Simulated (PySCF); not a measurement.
Species: C₅H₇N₃O.
SMILES with atom numbers: `[CH3:1][c:2]1[n:3][n:4][c:5]([CH:6]=[O:7])[n:8]1[CH3:9]`

Cartesian coordinates in Å at the GFN2-xTB level; atoms count from 1:
```xyz
16
C5H7N3O angstrom
C     -2.1953   -0.8656   -0.0247
C     -0.7306   -0.9102   -0.2232
N     -0.0582   -1.9519   -0.6660
N      1.2231   -1.6354   -0.7172
C      1.3596   -0.3916   -0.3058
C      2.6144    0.3211   -0.2172
O      2.7427    1.4631    0.1566
N      0.1220    0.1148    0.0233
C     -0.1655    1.4314    0.5127
H     -2.6088   -1.8300   -0.3032
H     -2.6457   -0.0915   -0.6455
H     -2.4371   -0.6613    1.0179
H      3.4690   -0.2994   -0.5345
H      0.3774    1.6088    1.4423
H      0.1605    2.1775   -0.2135
H     -1.2351    1.5291    0.6866
```

NICS is the negative of the GIAO shielding at a point without a nucleus: at the ring centre (0) and 1 Å above and below it (1); zz is the component along the ring normal. Level: GIAO PBE0/pcSseg-1 (PySCF, non-relativistic, gas phase) on the GFN2-xTB geometry, one conformer.

Ring bond lengths (Å), with Mayer bond orders in brackets: C2–N3 1.317 (1.52), N3–N4 1.321 (1.29), N4–C5 1.317 (1.51), C5–N8 1.377 (1.07), N8–C2 1.356 (1.17).

Task: What do the NICS probes read (ppm)?

Result: 
| ring | type | NICS(0) | NICS(1), two faces | NICS(1)zz, two faces | rms pucker (Å) | centre to ring atoms, mean (Å) |
| --- | --- | --- | --- | --- | --- | --- |
| C2–N3–N4–C5–N8 | 5-membered ring with 3 N; formal bonds all aromatic | -10.7 | -11.6 / -11.6 | -28.9 / -28.9 | 0.00 | 1.14 |

Task: What can be read from them?

Result: 
- C2–N3–N4–C5–N8: mean NICS(1)zz -28.9 ppm, shielded. The ring is flat and has no four-coordinate atom; by the NICS criterion it is aromatic.

Task: And the bond-length index? Use HOMA with the parameters of Krygowski (1993).

Result: 
- C2–N3–N4–C5–N8: HOMA 0.94; the largest term is that of C5–N8, α(R − Ropt)² = 0.17. The geometric and the magnetic index point the same way.

Task: Give the inner angles of the rings and the Hirshfeld charges of the ring atoms.

Result: 
- C2–N3–N4–C5–N8: C2 109.8° (+0.104 e), N3 108.6° (-0.159 e), N4 108.3° (-0.138 e), C5 109.2° (+0.054 e), N8 104.1° (+0.002 e); sum 540.0° against 540° for a flat convex ring.

Run time: the PBE0/pcSseg-1 NMR shielding run behind this (16 atoms in its input) took 31 s of wall time on one thread of Arm Neoverse V2, with a peak memory of 0.83 GiB. The host was shared with other jobs, which can slow a run.
